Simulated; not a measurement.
The numbers below are computed, except where a source is named.
All-electron atom: Fm I in [Rn] 5f11 7s0.5 7p2.5 (fractional occupations, a model configuration). Level of theory: scalar-relativistic Kohn-Sham, SCAN, spin-unpolarised, spherical densities, finite nucleus; meta-GGA in the generalised Kohn-Sham scheme; Fermi nuclear charge, rms radius 5.89 fm (estimated from 0.836 A^(1/3) + 0.57 fm) (a radial shooting solver on a logarithmic mesh with Libxc functionals).

Unscreened Slater integrals over Kohn-Sham orbitals (eV).

| integral | value |
|---|---|
| F0(7p,7p) | 5.0351 |
| F2(7p,7p) | 2.7470 |
| F0(7p,7s) | 5.7758 |
| G1(7p,7s) | 3.0204 |
| F0(7p,5f) | 6.5299 |
| F2(7p,5f) | 0.86260 |
| G2(7p,5f) | 0.20944 |
| G4(7p,5f) | 0.18526 |
| F0(7p,6p) | 6.3901 |
| F2(7p,6p) | 1.3128 |
| G0(7p,6p) | 0.21047 |
| G2(7p,6p) | 0.28862 |
| F0(7s,7s) | 7.2556 |
| F0(7s,5f) | 9.2867 |
| G3(7s,5f) | 0.48547 |
| F0(7s,6p) | 8.9449 |
| G1(7s,6p) | 0.91625 |
| F0(5f,5f) | 23.262 |
| F2(5f,5f) | 11.496 |
| F4(5f,5f) | 7.4980 |
| F6(5f,5f) | 5.5038 |
| F0(5f,6p) | 17.867 |
| F2(5f,6p) | 7.6872 |
| G2(5f,6p) | 4.8587 |
| G4(5f,6p) | 3.6008 |
| F0(6p,6p) | 15.640 |
| F2(6p,6p) | 8.5776 |

Derived for the open shells (J is the average intra-shell exchange parameter used in DFT+U). 5f: F4/F2 = 0.652, F6/F2 = 0.479, J = (286 F2 + 195 F4 + 250 F6)/6435 = 0.9520 eV. 7p: J = F2/5 = 0.5494 eV.

The calculation behind this took 0.21 s on one thread (processor not recorded).
